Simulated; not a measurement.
Results of a calculation; reference values are marked as such.
Kinetic energies: the exact non-interacting value of the Kohn-Sham orbitals and orbital-free approximations, in hartree. Species: Mn+ [Ar] 3d5 4s1; As3+ [Ar] 3d10 4s2; Li2+ 1s1; N3+ [He] 2s2. Level of theory: non-relativistic Kohn-Sham, r2SCAN, spin-polarised, spherical densities, point nucleus; meta-GGA in the generalised Kohn-Sham scheme (a radial shooting solver on a logarithmic mesh with Libxc functionals). Every spin shell is full or empty, so the densities are truly spherical. Functionals are evaluated on that one density, not self-consistently.

functional,Mn+,As3+,Li2+,N3+
exact,1149.83,2232.43,4.50016,51.0735
Thomas-Fermi,1074.0,2096.6,4.1249,45.713
von Weizsacker,606.86,1068.6,4.5002,45.993
TF + vW,1680.9,3165.2,8.6250,91.706
TF + vW/9,1141.5,2215.4,4.6249,50.824
TF + vW/5,1195.4,2310.4,5.0249,54.912
LC94,1150.1,2232.3,4.6022,50.831
revAPBEK,1154.4,2239.3,4.6354,51.241
Perdew 92,1141.6,2215.6,4.6259,50.834
Thakkar,1145.8,2221.5,4.6110,50.930
Pearson,1134.9,2206.7,4.3962,48.716
LKT,1443.3,2737.3,7.3181,77.311
PG1,1384.0,2632.0,6.9885,73.617
Ernzerhof,1146.7,2223.5,4.8014,51.842

Timing: 4 timed runs behind this needed 0.09 to 0.26 s of wall time each, on one thread (processor not recorded).
